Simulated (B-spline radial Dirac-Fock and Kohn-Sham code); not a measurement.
Core and valence levels of Lr⁸⁹⁺

System: Lr⁸⁹⁺, 1s2 2s2 2p6 3s2 3p2; nuclear rms radius 5.9465 fm (A = 266).

The computed values come from an atomic code on a B-spline grid: Dirac-Fock energy differences between relaxed states, corrected for Breit and QED terms. Electron correlation is not included. Energies are counted from the vacuum level.

All terms are in eV, carry their sign (relaxation lowers the binding energy) and add up to the binding energy; ⟨r⟩ is the mean radius of the orbital in the initial state.

| subshell | −ε (Koopmans) | relaxation | Gaunt | retardation | QED | binding energy | ⟨r⟩ (bohr) |
| --- | --- | --- | --- | --- | --- | --- | --- |
| 1s | 163575.6 | -39.51 | -769.88 | 69.46 | -387.31 | 162448.4 | 0.011 |
| 2s | 39267.5 | -6.79 | -97.34 | 7.40 | -71.23 | 39099.5 | 0.047 |
| 2p1/2 | 38391.5 | -10.82 | -161.54 | 10.81 | -11.03 | 38218.9 | 0.037 |
| 2p3/2 | 31398.8 | -6.21 | -90.53 | 23.13 | -11.15 | 31314.0 | 0.048 |
| 3s | 15704.5 | -0.66 | -25.86 | 2.87 | -18.98 | 15661.9 | 0.116 |
| 3p | 14136.7 | -0.64 | -29.35 | 6.12 | -3.96 | 14108.9 | 0.125 |

For the deepest level, K (1s), the Breit terms make up -0.431 % of the binding energy, QED -0.238 % and orbital relaxation -0.024 %.

Spin-orbit splittings: 2p 6904.9 eV.

Going to the tabulated ground configuration of the next ion removes an electron from M2,3 (3p), computed at 14108.9 eV. NIST lists 15300 ± 300 eV as the ionisation energy of this species (theoretical), +1191.13 eV from the computed value. Where a p, d or f shell is open in either ion the computed value averages over both j values and all terms, while the table refers to the lowest levels; that difference holds spin-orbit splitting (largest in heavy or highly charged ions), term energies where several electrons share open shells, and correlation, and it can reach 10 % or more.
